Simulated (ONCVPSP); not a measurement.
## Pseudopotential generation for Os: ONCV, revPBE, fully relativistic.

The input file (ONCVPSP 4.0.1):

```
# ATOM AND REFERENCE CONFIGURATION
# atsym  z   nc   nv     iexc    psfile
  Os 76.00   10    4  -102130      upf
#
#   n    l    f
    1    0    2.00
    2    0    2.00
    2    1    6.00
    3    0    2.00
    3    1    6.00
    3    2   10.00
    4    0    2.00
    4    1    6.00
    4    2   10.00
    4    3   14.00
    5    0    2.00
    5    1    6.00
    5    2    6.00
    6    0    2.00
#
# PSEUDOPOTENTIAL AND OPTIMIZATION
# lmax
    2
#
#   l,   rc,      ep,       ncon, nbas, qcut
    0    1.85    0.00    5   10    8.10
    1    1.25    0.00    5    9    7.30
    2    1.85    0.00    4    9    9.30
#
# LOCAL POTENTIAL
# lloc, lpopt,  rc(5),   dvloc0
    4    5    0.80    0.00
#
# VANDERBILT-KLEINMAN-BYLANDER PROJECTORs
# l, nproj, debl
    0    2    2.30
    1    2    3.30
    2    3    0.80
#
# MODEL CORE CHARGE
# icmod, fcfact, rcfact
    3    4.25    1.75
#
# LOG DERIVATIVE ANALYSIS
# epsh1, epsh2, depsh
   -5.00    5.00    0.04
#
# OUTPUT GRID
# rlmax, drl
    6.00    0.01
#
# TEST CONFIGURATIONS
# ncnf
    4
# nvcnf
#   n    l    f
    4
    5    0    2.00
    5    1    6.00
    5    2    6.00
    6    0    1.00
#
    4
    5    0    2.00
    5    1    6.00
    5    2    6.00
    6    0    0.00
#
    4
    5    0    2.00
    5    1    6.00
    5    2    5.00
    6    0    0.00
#
    5
    5    0    2.00
    5    1    6.00
    5    2    5.00
    6    0    2.00
    6    1    1.00
#
```

Command:

```bash
oncvpspr.x < Os.dat > Os.out
```

Resulting log (shortened: citation, most of the input echo, consistency checks and plot data are left out):

```
ONCVPSP  (Optimized Norm-Conservinng Vanderbilt PSeudopotential)
relativistic version 4.0.1

#   n    l    f        energy (Ha)
    1    0    2.00    -2.7110652D+03
    2    0    2.00    -4.7180332D+02
    2    1    6.00    -3.9534188D+02    -4.5161771D+02
    3    0    2.00    -1.0978611D+02
    3    1    6.00    -8.8504822D+01    -1.0077774D+02
    3    2   10.00    -7.0799946D+01    -7.3457871D+01
    4    0    2.00    -2.3168591D+01
    4    1    6.00    -1.6509279D+01    -1.9391157D+01
    4    2   10.00    -9.7884562D+00    -1.0322187D+01
    4    3   14.00    -1.8568977D+00    -1.9599728D+00
    5    0    2.00    -3.3540720D+00
    5    1    6.00    -1.7423424D+00    -2.1913414D+00
    5    2    6.00    -2.1318906D-01    -2.5167140D-01
    6    0    2.00    -2.2357620D-01

Reference configufation results
  iterations    28
  all-electron total energy (Ha)   -1.72821356D+04

Begin loop to  construct optimized pseudo wave functions
and semi-local pseudopoentials for all angular momenta

Calculating optimized projector #   1

 for l=   0

    Fraction of norm inside rc  0.983434
    Optimizing pswf for qcut=   8.10 a_B^-1,  ecut=  32.80 Ha
    Residual kinetic energy error=  4.99D-07 Ha

    Energy error per electron        Cutoff
         Ha          eV             Ha
         0.01000     0.27211       16.99
         0.00100     0.02721       22.07
         0.00010     0.00272       25.93
         0.00001     0.00027       29.15

Calculating optimized projector #   2

 for l=   0

    Fraction of norm inside rc  0.116603
    Optimizing pswf for qcut=   8.10 a_B^-1,  ecut=  32.80 Ha
    Residual kinetic energy error=  4.78D-07 Ha

    Energy error per electron        Cutoff
         Ha          eV             Ha
         0.01000     0.27211       13.73
         0.00100     0.02721       20.40
         0.00010     0.00272       25.12
         0.00001     0.00027       28.87

   Wellstate for l =  1  n =  7 kap= -2
     eigenvalue =   1.5577
     asymptotic potential =   2.0577
     half-point radius =  3.7193

Calculating optimized projector #   1

 for l=   1

    Fraction of norm inside rc  0.592167
    Optimizing pswf for qcut=   7.30 a_B^-1,  ecut=  26.64 Ha
    Residual kinetic energy error=  5.38D-03 Ha

    Energy error per electron        Cutoff
         Ha          eV             Ha
         0.01000     0.27211       24.02
         0.00100     0.02721       80.30
         0.00010     0.00272      155.52
         0.00001     0.00027      175.63

Calculating optimized projector #   2

 for l=   1

    Fraction of norm inside rc  0.050836
    Optimizing pswf for qcut=   7.30 a_B^-1,  ecut=  26.64 Ha
    Residual kinetic energy error=  1.73D-03 Ha

    Energy error per electron        Cutoff
         Ha          eV             Ha
         0.01000     0.27211       18.86
         0.00100     0.02721       29.25
         0.00010     0.00272      110.70
         0.00001     0.00027      207.78

   Wellstate for l =  1  n =  7 kap=  1
     eigenvalue =   1.1087

Calculating optimized projector #   1

 for l=   1

    Fraction of norm inside rc  0.693133
    Optimizing pswf for qcut=   7.30 a_B^-1,  ecut=  26.64 Ha
    Residual kinetic energy error=  8.15D-03 Ha

    Energy error per electron        Cutoff
         Ha          eV             Ha
         0.01000     0.27211       25.60
         0.00100     0.02721      129.21
         0.00010     0.00272      164.55
         0.00001     0.00027      182.49

Calculating optimized projector #   2

 for l=   1

    Fraction of norm inside rc  0.047902
    Optimizing pswf for qcut=   7.30 a_B^-1,  ecut=  26.64 Ha
    Residual kinetic energy error=  2.55D-03 Ha

    Energy error per electron        Cutoff
         Ha          eV             Ha
         0.01000     0.27211       18.62
         0.00100     0.02721       31.26
         0.00010     0.00272       87.46
         0.00001     0.00027      153.81

   Wellstate for l =  2  n =  6 kap= -3
     eigenvalue =   0.5868
     asymptotic potential =   1.0868
     half-point radius =  4.5499

   Wellstate for l =  2  n =  7 kap= -3
     eigenvalue =   1.3868
     asymptotic potential =   1.8868
     half-point radius =  4.8832

Calculating optimized projector #   1

 for l=   2

    Fraction of norm inside rc  0.589627
    Optimizing pswf for qcut=   9.30 a_B^-1,  ecut=  43.20 Ha
    Residual kinetic energy error=  1.91D-09 Ha

    Energy error per electron        Cutoff
         Ha          eV             Ha
         0.01000     0.27211       12.79
         0.00100     0.02721       16.99
         0.00010     0.00272       20.70
         0.00001     0.00027       23.76

Calculating optimized projector #   2

 for l=   2

    Fraction of norm inside rc  0.143526
    Optimizing pswf for qcut=   9.30 a_B^-1,  ecut=  43.20 Ha
    Residual kinetic energy error=  8.23D-10 Ha

    Energy error per electron        Cutoff
         Ha          eV             Ha
         0.01000     0.27211       11.64
         0.00100     0.02721       15.91
         0.00010     0.00272       19.56
         0.00001     0.00027       22.54

Calculating optimized projector #   3

 for l=   2

    Fraction of norm inside rc  0.084441
    Optimizing pswf for qcut=   9.30 a_B^-1,  ecut=  43.20 Ha
    Residual kinetic energy error=  2.49D-09 Ha

    Energy error per electron        Cutoff
         Ha          eV             Ha
         0.01000     0.27211       11.93
         0.00100     0.02721       16.14
         0.00010     0.00272       19.68
         0.00001     0.00027       22.62

   Wellstate for l =  2  n =  6 kap=  2
     eigenvalue =   0.5483

   Wellstate for l =  2  n =  7 kap=  2
     eigenvalue =   1.3723

Calculating optimized projector #   1

 for l=   2

    Fraction of norm inside rc  0.629102
    Optimizing pswf for qcut=   9.30 a_B^-1,  ecut=  43.20 Ha
    Residual kinetic energy error=  1.96D-09 Ha

    Energy error per electron        Cutoff
         Ha          eV             Ha
         0.01000     0.27211       13.72
         0.00100     0.02721       18.32
         0.00010     0.00272       22.41
         0.00001     0.00027       26.07

Calculating optimized projector #   2

 for l=   2

    Fraction of norm inside rc  0.135714
    Optimizing pswf for qcut=   9.30 a_B^-1,  ecut=  43.20 Ha
    Residual kinetic energy error=  7.76D-10 Ha

    Energy error per electron        Cutoff
         Ha          eV             Ha
         0.01000     0.27211       12.29
         0.00100     0.02721       16.89
         0.00010     0.00272       21.03
         0.00001     0.00027       24.48

Calculating optimized projector #   3

 for l=   2

    Fraction of norm inside rc  0.082465
    Optimizing pswf for qcut=   9.30 a_B^-1,  ecut=  43.20 Ha
    Residual kinetic energy error=  2.12D-09 Ha

    Energy error per electron        Cutoff
         Ha          eV             Ha
         0.01000     0.27211       12.58
         0.00100     0.02721       17.13
         0.00010     0.00272       21.10
         0.00001     0.00027       24.34

Construct Vanderbilt / Kleinmman-Bylander projectors

B matrix Hermiticity error, ll=  0  kap= -1
   1   2    4.7482D-04

  Orthonormal projector coefficients  2.4643E+01  2.0784E+00

B matrix Hermiticity error, ll=  1  kap= -2
   1   2   -4.9000D-04

  Orthonormal projector coefficients  2.1816E+01  3.3170E+00

B matrix Hermiticity error, ll=  1  kap=  1
   1   2   -6.0403D-04

  Orthonormal projector coefficients  2.3139E+01  4.0078E+00

B matrix Hermiticity error, ll=  2  kap= -3
   1   2    8.2512D-05
   1   3   -1.4592D-04
   2   3    4.6353D-05

  Orthonormal projector coefficients  1.3291E+01  1.4553E+00  9.3641E-02

B matrix Hermiticity error, ll=  2  kap=  2
   1   2    8.7903D-05
   1   3   -1.5431D-04
   2   3    4.6108D-05

  Orthonormal projector coefficients  1.3583E+01  1.5496E+00  1.0046E-01

 Orthonormal scalar projector coefficients, l =  1
  2.2057E+01  3.4511E+00  2.8412E-01  1.2251E-02

 Orthonormal spin-orbit projector coefficients, l =  1
 -3.8694E+00  2.1287E+00  6.0945E-01 -2.1112E-01

 Orthonormal scalar projector coefficients, l =  2
  1.3402E+01  1.4960E+00  9.7901E-02  1.2316E-03  5.2135E-05  5.0902E-06

 Orthonormal spin-orbit projector coefficients, l =  2
 -3.0874E-01  1.2973E-01  1.9171E-02  3.4847E-03 -7.7567E-04 -9.1574E-05

Model core correction analysis
  based on d2Exc/dn_idn_j

d2excae - all-electron derivatives

   -2.477719D-02   -2.087008D-02   -9.306366D-03   -1.382041D-03
   -2.087014D-02   -1.995068D-02   -1.163000D-02   -1.923866D-03
   -9.306419D-03   -1.163002D-02   -1.350025D-02   -8.986554D-03
   -1.382033D-03   -1.923782D-03   -8.985810D-03   -2.008064D-02

d2excps - pseudofunction derivatives with no core correction

   -5.007697D-02   -3.410845D-02   -1.422985D-02   -3.359282D-03
   -3.410994D-02   -3.178283D-02   -1.731146D-02   -2.865424D-03
   -1.423024D-02   -1.731161D-02   -1.866668D-02   -1.154433D-02
   -3.360374D-03   -2.865194D-03   -1.154273D-02   -2.494268D-02

rms 2nd derivative error    9.071513E-03

rmatch, rhocmatch    0.8737   13.8804

Teter function model core charge with specified parameters

d2excps - pseudofunction derivatives with core correction

   -2.239120D-02   -1.865733D-02   -8.944000D-03   -1.531268D-03
   -1.865733D-02   -1.899189D-02   -1.196034D-02   -2.260322D-03
   -8.943973D-03   -1.196029D-02   -1.551942D-02   -1.131309D-02
   -1.531211D-03   -2.260120D-03   -1.131159D-02   -2.460996D-02

rms 2nd derivative error    1.812639E-03

Pseudoatom total energy  -92.788115

Diagnostic tests using Vanderbilt-Kleinman-Bylander pseudopotentials
  relativistic with J = L +/- 1/2 projectors

   l  kap   rcore       rmatch      e in        delta e    norm test   slope test

   0  -1   1.8566069   1.9129775  -3.3540720   0.0000063   1.0002756   1.0002528
   0  -1   1.8566069   1.9129775  -0.2235762   0.0000023   1.0000318   1.0000224

   1  -2   1.2509883   1.2889710  -1.7423424  -0.0000432   1.0001578   1.0002114
   1   1   1.2509883   1.2889710  -2.1913414  -0.0000093   1.0001956   1.0002024
   1  -2   1.2509883   1.2889710   1.5576576  -0.0000136   1.0007064   1.0007064
   1   1   1.2509883   1.2889710   1.4941687   0.0000141   1.0007066   1.0007066

   2  -3   1.8566069   1.9129775  -0.2131891  -0.0000022   1.0000823   1.0001115
   2   2   1.8566069   1.9129775  -0.2516714   0.0000061   1.0000936   1.0000879
   2  -3   1.8566069   1.9129775   0.5868109   0.0000039   1.0002210   1.0002210
   2   2   1.8566069   1.9129775   0.5722755   0.0000045   1.0002303   1.0002303
   2  -3   1.8566069   1.9129775   1.3868109   0.0000099   1.0003001   1.0003001
   2   2   1.8566069   1.9129775   1.3746072   0.0000130   1.0003040   1.0003040

Diagnostic tests using Vanderbilt-Kleinman-Bylander pseudopotentials
  relativistic with scalar and spin-orbit non-local projectors

   l  kap   rcore       rmatch      e in        delta e    norm test   slope test

   0  -1   1.8566069   1.9129775  -3.3540720   0.0000063   1.0002756   1.0002528
   0  -1   1.8566069   1.9129775  -0.2235762   0.0000023   1.0000318   1.0000224

   1  -2   1.2509883   1.2889710  -1.7423424  -0.0008600   1.0001955   0.9994366
   1   1   1.2509883   1.2889710  -2.1913414  -0.0009566   1.0002678   0.9997181
   1  -2   1.2509883   1.2889710   1.5576576  -0.0014658   1.0006589   1.0006589
   1   1   1.2509883   1.2889710   1.4941687  -0.0011896   1.0006072   1.0006072

   2  -3   1.8566069   1.9129775  -0.2131891  -0.0000166   1.0000695   1.0000487
   2   2   1.8566069   1.9129775  -0.2516714  -0.0000140   1.0000799   1.0000171
   2  -3   1.8566069   1.9129775   0.5868109   0.0000027   1.0002136   1.0002136
   2   2   1.8566069   1.9129775   0.5722755  -0.0000001   1.0002219   1.0002219
   2  -3   1.8566069   1.9129775   1.3868109   0.0000036   1.0003137   1.0003137
   2   2   1.8566069   1.9129775   1.3746072   0.0000028   1.0003189   1.0003189

Ghost test for J = L + 1/2

 Testing for bound ghosts
   n   l    E NL Schr. Eq   E Basis Diag.   E Cutoff

       0                       -9.417739    130.76  WARNING - GHOST(-)
   1   0       -3.354066       -3.354064    130.76
   2   0       -0.223574       -0.202047    130.76

   2   1       -1.742386       -1.741721    252.52

   3   2       -0.213191       -0.210371    160.77

 Testing for highly-localized positive-energy ghosts
       l    <radius>/rc     E Basis Diag.   E Cutoff

       1        0.474235        5.148522    252.52  WARNING - GHOST(+)

Ghost test for J = L - 1/2

 Testing for bound ghosts
   n   l    E NL Schr. Eq   E Basis Diag.   E Cutoff

       0                       -9.417739    130.76  WARNING - GHOST(-)
   1   0       -3.354066       -3.354064    130.76
   2   0       -0.223574       -0.202047    130.76

   2   1       -2.191351       -2.191154    252.52

   3   2       -0.251665       -0.249693    160.77

 Testing for highly-localized positive-energy ghosts
       l    <radius>/rc     E Basis Diag.   E Cutoff

       1        0.567661        8.265363    252.52  WARNING - GHOST(+)

Test configuration 0

   n   l kap    f        eae           eps        diff
   1   0  -1  2.0000-2711.06519582
   2   0  -1  2.0000 -471.80332070
   2   1  -2  4.0000 -395.34188489
   2   1   1  2.0000 -451.61770796
   3   0  -1  2.0000 -109.78610953
   3   1  -2  4.0000  -88.50482217
   3   1   1  2.0000 -100.77774244
   3   2  -3  6.0000  -70.79994582
   3   2   2  4.0000  -73.45787143
   4   0  -1  2.0000  -23.16859104
   4   1  -2  4.0000  -16.50927893
   4   1   1  2.0000  -19.39115718
   4   2  -3  6.0000   -9.78845619
   4   2   2  4.0000  -10.32218657
   4   3  -4  8.0000   -1.85689773
   4   3   3  6.0000   -1.95997276
   5   0  -1  2.0000   -3.35407199   -3.35406570    6.30E-06
   5   1  -2  4.0000   -1.74234236   -1.74238560   -4.32E-05
   5   1   1  2.0000   -2.19134138   -2.19135070   -9.33E-06
   5   2  -3  3.6000   -0.21318906   -0.21319130   -2.24E-06
   5   2   2  2.4000   -0.25167140   -0.25166529    6.10E-06
   6   0  -1  2.0000   -0.22357620   -0.22357390    2.30E-06

    Total energies and differences
      AE_ref= -1.72821356E+04  AE_tst= -1.72821356E+04  dif=  0.00E+00
      PS_ref= -9.27881146E+01  PS_tst= -9.27881146E+01  dif=  0.00E+00
      PSP excitation error=  0.00E+00

Test configuration 1

   n   l kap    f        eae           eps        diff
   1   0  -1  2.0000-2711.36158227
   2   0  -1  2.0000 -472.09706004
   2   1  -2  4.0000 -395.63564374
   2   1   1  2.0000 -451.91165107
   3   0  -1  2.0000 -110.08012958
   3   1  -2  4.0000  -88.79884998
   3   1   1  2.0000 -101.07175752
   3   2  -3  6.0000  -71.09379687
   3   2   2  4.0000  -73.75170709
   4   0  -1  2.0000  -23.46280482
   4   1  -2  4.0000  -16.80343660
   4   1   1  2.0000  -19.68535061
   4   2  -3  6.0000  -10.08249016
   4   2   2  4.0000  -10.61623981
   4   3  -4  8.0000   -2.15093272
   4   3   3  6.0000   -2.25400496
   5   0  -1  2.0000   -3.64885703   -3.64979789   -9.41E-04
   5   1  -2  4.0000   -2.03854926   -2.03838060    1.69E-04
   5   1   1  2.0000   -2.48688371   -2.48702633   -1.43E-04
   5   2  -3  3.6000   -0.50135859   -0.50115755    2.01E-04
   5   2   2  2.4000   -0.54147470   -0.54125205    2.23E-04
   6   0  -1  1.0000   -0.47899156   -0.47942078   -4.29E-04

    Total energies and differences
      AE_ref= -1.72821356E+04  AE_tst= -1.72817865E+04  dif=  3.49E-01
      PS_ref= -9.27881146E+01  PS_tst= -9.24389141E+01  dif=  3.49E-01
      PSP excitation error= -1.77E-04

Test configuration 2

   n   l kap    f        eae           eps        diff
   1   0  -1  2.0000-2711.69886932
   2   0  -1  2.0000 -472.43079232
   2   1  -2  4.0000 -395.96940751
   2   1   1  2.0000 -452.24567273
   3   0  -1  2.0000 -110.41390939
   3   1  -2  4.0000  -89.13263405
   3   1   1  2.0000 -101.40554884
   3   2  -3  6.0000  -71.42739549
   3   2   2  4.0000  -74.08529543
   4   0  -1  2.0000  -23.79669939
   4   1  -2  4.0000  -17.13724728
   4   1   1  2.0000  -20.01921812
   4   2  -3  6.0000  -10.41612704
   4   2   2  4.0000  -10.94990703
   4   3  -4  8.0000   -2.48443827
   4   3   3  6.0000   -2.58751933
   5   0  -1  2.0000   -3.98242439   -3.98521222   -2.79E-03
   5   1  -2  4.0000   -2.37248999   -2.37251667   -2.67E-05
   5   1   1  2.0000   -2.82076824   -2.82158428   -8.16E-04
   5   2  -3  3.6000   -0.82220758   -0.82219338    1.42E-05
   5   2   2  2.4000   -0.86430141   -0.86425631    4.51E-05
   6   0  -1  0.0000   -0.75835783   -0.75835783    0.00E+00

    Total energies and differences
      AE_ref= -1.72821356E+04  AE_tst= -1.72811697E+04  dif=  9.66E-01
      PS_ref= -9.27881146E+01  PS_tst= -9.18211944E+01  dif=  9.67E-01
      PSP excitation error= -1.08E-03

Test configuration 3

   n   l kap    f        eae           eps        diff
   1   0  -1  2.0000-2712.20563971
   2   0  -1  2.0000 -472.93956376
   2   1  -2  4.0000 -396.47820374
   2   1   1  2.0000 -452.75440538
   3   0  -1  2.0000 -110.92013906
   3   1  -2  4.0000  -89.63881612
   3   1   1  2.0000 -101.91190853
   3   2  -3  6.0000  -71.93407232
   3   2   2  4.0000  -74.59205679
   4   0  -1  2.0000  -24.30181654
   4   1  -2  4.0000  -17.64235675
   4   1   1  2.0000  -20.52435403
   4   2  -3  6.0000  -10.92127553
   4   2   2  4.0000  -11.45507140
   4   3  -4  8.0000   -2.98861616
   4   3   3  6.0000   -3.09178957
   5   0  -1  2.0000   -4.47909669   -4.48401475   -4.92E-03
   5   1  -2  4.0000   -2.85701296   -2.85919662   -2.18E-03
   5   1   1  2.0000   -3.31187963   -3.31477330   -2.89E-03
   5   2  -3  3.0000   -1.26280021   -1.26479178   -1.99E-03
   5   2   2  2.0000   -1.30969981   -1.31169546   -2.00E-03
   6   0  -1  0.0000   -1.11160098   -1.11160098    0.00E+00

    Total energies and differences
      AE_ref= -1.72821356E+04  AE_tst= -1.72801132E+04  dif=  2.02E+00
      PS_ref= -9.27881146E+01  PS_tst= -9.07638356E+01  dif=  2.02E+00
      PSP excitation error= -1.89E-03

Test configuration 4

   n   l kap    f        eae           eps        diff
   1   0  -1  2.0000-2711.23050178
   2   0  -1  2.0000 -471.97267624
   2   1  -2  4.0000 -395.51116951
   2   1   1  2.0000 -451.78671131
   3   0  -1  2.0000 -109.95429617
   3   1  -2  4.0000  -88.67297585
   3   1   1  2.0000 -100.94596985
   3   2  -3  6.0000  -70.96850769
   3   2   2  4.0000  -73.62648015
   4   0  -1  2.0000  -23.33627803
   4   1  -2  4.0000  -16.67703763
   4   1   1  2.0000  -19.55887114
   4   2  -3  6.0000   -9.95638160
   4   2   2  4.0000  -10.49009109
   4   3  -4  8.0000   -2.02441419
   4   3   3  6.0000   -2.12753367
   5   0  -1  2.0000   -3.51750382   -3.51781681   -3.13E-04
   5   1  -2  4.0000   -1.89710813   -1.89845999   -1.35E-03
   5   1   1  2.0000   -2.35079136   -2.35177609   -9.85E-04
   5   2  -3  3.0000   -0.33544312   -0.33656231   -1.12E-03
   5   2   2  2.0000   -0.37769584   -0.37885241   -1.16E-03
   6   0  -1  2.0000   -0.29511967   -0.29488068    2.39E-04
   6   1  -2  0.6667   -0.07881244   -0.07873724    7.52E-05
   6   1   1  0.3333   -0.10697213   -0.10682936    1.43E-04

    Total energies and differences
      AE_ref= -1.72821356E+04  AE_tst= -1.72819128E+04  dif=  2.23E-01
      PS_ref= -9.27881146E+01  PS_tst= -9.25648270E+01  dif=  2.23E-01
      PSP excitation error= -5.20E-04
```

Note: ghosts flagged at negative energy: s at -256.3 eV; GHOST(+) flagged for p3/2 at 140.1 eV, p1/2 at 224.9 eV. A true bound ghost makes a file unfit for plane-wave use.

The run took about 9.2 s on one core of a shared server CPU.
